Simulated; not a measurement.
Reaction (substitution at a C–N bond): `CN([SiH3])[SiH2]O` + `BNCO` → `BNCOC` + `O[SiH2]N[SiH3]`

Isolated molecules relaxed with PBE0-D4/def2-TZVP; ΔE leaves out vibrations. CBS: MP2 limit from def2 TZ/QZ plus the TZ coupled-cluster correction, frozen cores. DFT in def2-TZVPP. One conformer a species, not always the lowest.

```csv
level,ΔE (kJ/mol),difference from CCSD(T)/CBS
r2SCAN-D4,2.3,-3.8
PBE0-D4,6.8,0.7
ωB97M-V,4.7,-1.4
B2PLYP,1.1,-5.0
PBE,4.0,-2.1
PBE0,3.6,-2.5
HF/def2-TZVPP,-9.4,-15.5
MP2/def2-TZVPP,8.1,2.0
HF/CBS(def2),-9.6,-15.7
MP2/CBS(def2),8.5,2.4
CCSD(T)/CBS,6.1,0
```

Largest T1 diagnostic among the species: 0.012.

In def2-TZVPP, CCSD(T) changes the Hartree–Fock value by +15.1 kJ/mol (the triples alone add +1.9 kJ/mol) and MP2 changes it by +17.5 kJ/mol. The D4 term adds +6.1 kJ/mol with B3LYP and +3.2 kJ/mol with PBE0; it sums over pairs of atoms, weighted by their polarisabilities, and B3LYP, whose exchange is more repulsive, gets the larger term.

B3LYP here is the variant with VWN-RPA as its local correlation; programs differ in this.

CCSD(T)/CBS has its own doubt, a few kJ/mol and more with outer-core shells, so smaller differences from it don't rank the levels.

Wall-clock times of runs on species here (10 to 14 atoms): PBE0-D4/def2-TZVPP single point (4 runs), 2.2 to 10 s each on 2 to 4 threads, plus one NVIDIA H100 GPU for one of the runs; PBE0-D4/def2-TZVP vibrational analysis, 1.9 min on 2 threads. They ran on various AMD EPYC and Arm Neoverse processors. The hosts and some GPUs were shared, and the program was a development build.
